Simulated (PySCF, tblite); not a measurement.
Isomers of C4H9NSi. All values are computed: GFN2-xTB (tblite) harmonic vibrations without scaling, gas phase. Against measured fundamentals such values can be off by several per cent, at times by over 20. Modes of hydrogen on silicon can be 10 to 20 % off. One conformer each.

Electronic energies: PBE0/pcSseg-1 single points on the GFN2-xTB geometries (PySCF, gas phase).

```tsv
SMILES	electronic energy, lowest = 0 (kJ/mol)
C=C([SiH3])/C=N\C	157.6
C#C[C@@H](C)N[SiH3]	172.3
[SiH3]/N=C/C1CC1	97.3
C#C[Si](C)(C)N	0.0
C#C[SiH2]N(C)C	150.7
```

**Question.** How do GFN2-xTB zero-point energies change the relative energies?

**Answer.** 
```
             SMILES  ZPE (kJ/mol)  of it from modes above 1550 cm⁻¹  electronic (kJ/mol)  with ZPE, lowest = 0 (kJ/mol)  lowest mode (cm⁻¹)  rings
     C#C[Si](C)(C)N         310.0                             184.4                  0.0                            0.0                  89      0
   [SiH3]/N=C/C1CC1         302.0                             160.0                 97.3                           89.3                  74      1
     C#C[SiH2]N(C)C         302.7                             165.3                150.7                          143.4                  51      0
  C=C([SiH3])/C=N\C         296.3                             168.7                157.6                          143.9                  33      0
C#C[C@@H](C)N[SiH3]         297.8                             166.5                172.3                          160.1                  53      0
```

The zero-point energies span 13.7 kJ/mol, from `C=C([SiH3])/C=N\C` to `C#C[Si](C)(C)N`. The order is unchanged.

**Question.** And how do the electronic energies of GFN2-xTB itself compare?

**Answer.** `C#C[Si](C)(C)N` 145.3; `[SiH3]/N=C/C1CC1` 0.0; `C#C[SiH2]N(C)C` 97.5; `C=C([SiH3])/C=N\C` 107.8; `C#C[C@@H](C)N[SiH3]` 68.4 kJ/mol, lowest = 0. Against the energies above, taken from the same isomer `C#C[Si](C)(C)N`, the largest difference is 249.2 kJ/mol.

**Question.** What do entropy and thermal enthalpy add at 298.15 K and 1 bar (rigid rotor, harmonic oscillator, one conformer each)?

**Answer.** 
| SMILES | point group | symmetry number | S (J/(mol K)) | H − H(0) (kJ/mol) | ZPE + H − H(0) − TS (kJ/mol) |
| --- | --- | --- | --- | --- | --- |
| C#C[Si](C)(C)N | Cs | 1 | 402.7 | 29.15 | 219.1 |
| [SiH3]/N=C/C1CC1 | Cs | 1 | 361.3 | 23.09 | 217.3 |
| C#C[SiH2]N(C)C | C1 | 1 | 381.5 | 26.14 | 215.1 |
| C=C([SiH3])/C=N\C | C1 | 1 | 384.2 | 25.43 | 207.2 |
| C#C[C@@H](C)N[SiH3] | C1 | 1 | 378.6 | 25.65 | 210.6 |

Wall times with 15 atoms in the input: PBE0/pcSseg-1 NMR shielding in PySCF (5 runs), 18 to 71 s each. They ran on one thread of various Arm Neoverse and Intel Xeon processors. The times give a sense of scale. The hosts were shared with other jobs, which can slow a run.
